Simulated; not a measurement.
All-electron atom: the thulium ion Tm4+ in [Xe] 4f10 5d1 (not the ground configuration).

All-electron calculation, non-relativistic Kohn-Sham, PBE, spin-polarised, spherical densities, point nucleus; open shells are filled with parallel spins first (spin-orbit coupling, left out, can overturn this in heavy ions); relativity is left out, which matters for an element this heavy. Program: a radial shooting solver on a logarithmic mesh with Libxc functionals.

Energy parts (eV):
part                      energy
total                 -352100.11
kinetic                352004.78
electron-nucleus      -833818.71
Hartree                137067.01
exchange-correlation    -7353.19

Orbitals (lengths in bohr, moments of r in powers of bohr; r(90%) holds 90 % of the orbital's charge):
| orbital | occ. | eigenvalue (eV) | <r^2> | <1/r> | r(90%) | <r^4> |
|---|---|---|---|---|---|---|
| 1s down | 1 | -55144.62 | 0.0006450 | 68.46 | 0.0390 | 1.049e-06 |
| 1s up | 1 | -55144.62 | 0.0006450 | 68.46 | 0.0390 | 1.049e-06 |
| 2s up | 1 | -8973.516 | 0.01017 | 15.99 | 0.143 | 0.0001740 |
| 2s down | 1 | -8973.360 | 0.01017 | 15.99 | 0.143 | 0.0001740 |
| 2p up | 3 | -8573.920 | 0.007543 | 16.02 | 0.127 | 0.0001102 |
| 2p down | 3 | -8573.820 | 0.007543 | 16.02 | 0.127 | 0.0001102 |
| 3s up | 1 | -2056.562 | 0.06476 | 6.091 | 0.348 | 0.006260 |
| 3s down | 1 | -2053.977 | 0.06468 | 6.096 | 0.348 | 0.006244 |
| 3p up | 3 | -1874.877 | 0.06023 | 6.037 | 0.340 | 0.005654 |
| 3p down | 3 | -1872.531 | 0.06015 | 6.041 | 0.340 | 0.005638 |
| 3d up | 5 | -1536.188 | 0.04743 | 5.948 | 0.312 | 0.003954 |
| 3d down | 5 | -1534.490 | 0.04735 | 5.952 | 0.312 | 0.003938 |
| 4s up | 1 | -448.0839 | 0.3202 | 2.622 | 0.764 | 0.1484 |
| 4s down | 1 | -443.9664 | 0.3206 | 2.619 | 0.764 | 0.1489 |
| 4p up | 3 | -374.4729 | 0.3344 | 2.530 | 0.787 | 0.1662 |
| 4p down | 3 | -370.3772 | 0.3350 | 2.527 | 0.788 | 0.1670 |
| 4d up | 5 | -241.6971 | 0.3701 | 2.332 | 0.846 | 0.2200 |
| 4d down | 5 | -237.6301 | 0.3714 | 2.328 | 0.848 | 0.2221 |
| 5s up | 1 | -96.5045 | 1.745 | 1.053 | 1.78 | 4.402 |
| 5s down | 1 | -94.4855 | 1.764 | 1.046 | 1.79 | 4.501 |
| 5p up | 3 | -74.9428 | 2.101 | 0.9531 | 1.97 | 6.539 |
| 4f up | 7 | -73.3057 | 0.5421 | 1.900 | 1.09 | 0.6562 |
| 5p down | 3 | -73.1113 | 2.129 | 0.9456 | 1.99 | 6.729 |
| 4f down | 3 | -69.3773 | 0.5566 | 1.886 | 1.11 | 0.7030 |
| 5d up | 1 | -42.1124 | 3.529 | 0.7270 | 2.61 | 19.64 |
| 5d down | 0 | -40.6973 | 3.611 | 0.7179 | 2.64 | 20.56 |

The highest occupied level is 5d up at -42.112 eV. Virial ratio -V/T = 2.00027. Summed over all electrons, <r^2> = 32.58 bohr^2, which gives a Langevin (diamagnetic) susceptibility term of -25.8 x 10^-6 cm^3/mol. Spin moment in Bohr magnetons: 5. The electron density at the nucleus is 2.346e+05 e/bohr^3. The density falls to 0.001 e/bohr^3 at r = 3.14 bohr.

The run behind this took 0.17 s of wall time on one thread (processor not recorded).
